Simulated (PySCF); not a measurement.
In(Cl)3(SH2) (Cl₃H₂InS), SMILES S.[Cl][In]([Cl])[Cl] (of its parts, which are bonded in the computed structure), neutral, multiplicity 1.

Coordinates come from a B3LYP-D3(BJ)/def2-SVP optimisation. The structure was generated by enumeration; whether it is a known compound was not checked. The def2 effective core potentials stand for the cores of In; spin–orbit coupling is left out.

The numbers are results of PySCF with TDDFT-CAM-B3LYP/def2-SVPD, not measurements.

Vertical excitations. The molecule is in vacuum. State labels are in the subgroup Cs.

Question: Give excitation energies, oscillator strengths and character. (An estimate is asked for; the answer gives what the named calculation found.)

Answer: 
| state | symmetry | energy (eV) | λ (nm) | f | main pairs |
|---|---|---|---|---|---|
| S1 | A" | 5.30 | 234 | 0.001 | HOMO→LUMO 96 % |
| S2 | A' | 5.43 | 229 | 0.002 | HOMO−4→LUMO 49 %, HOMO−3→LUMO 45 % |
| S3 | A" | 5.49 | 226 | 0.029 | HOMO−2→LUMO 65 %, HOMO−5→LUMO 29 % |
| S4 | A" | 5.52 | 225 | 0.034 | HOMO−5→LUMO 66 %, HOMO−2→LUMO 27 % |
| S5 | A' | 5.57 | 222 | 0.064 | HOMO−3→LUMO 46 %, HOMO−4→LUMO 46 % |
| S6 | A' | 5.61 | 221 | 0.117 | HOMO−1→LUMO 88 % |
| S7 | A" | 6.79 | 183 | 0.000 | HOMO−1→LUMO+2 73 %, HOMO−6→LUMO+2 12 % |
| S8 | A' | 7.00 | 177 | 0.131 | HOMO−6→LUMO 83 % |
| S9 | A" | 7.09 | 175 | 0.171 | HOMO−7→LUMO 78 % |
| S10 | A' | 7.16 | 173 | 0.197 | HOMO−8→LUMO 75 % |
| T1 | A" | 4.94 | 251 | 0 | HOMO→LUMO 74 %, HOMO−2→LUMO 20 % |
| T2 | A" | 5.02 | 247 | 0 | HOMO−2→LUMO 73 %, HOMO→LUMO 20 % |
| T3 | A' | 5.03 | 246 | 0 | HOMO−3→LUMO 93 % |
| T4 | A' | 5.10 | 243 | 0 | HOMO−1→LUMO 51 %, HOMO−4→LUMO 42 % |
Triplets are in the Tamm–Dancoff approximation, which puts them higher than full response would, so one can lie above its singlet here.
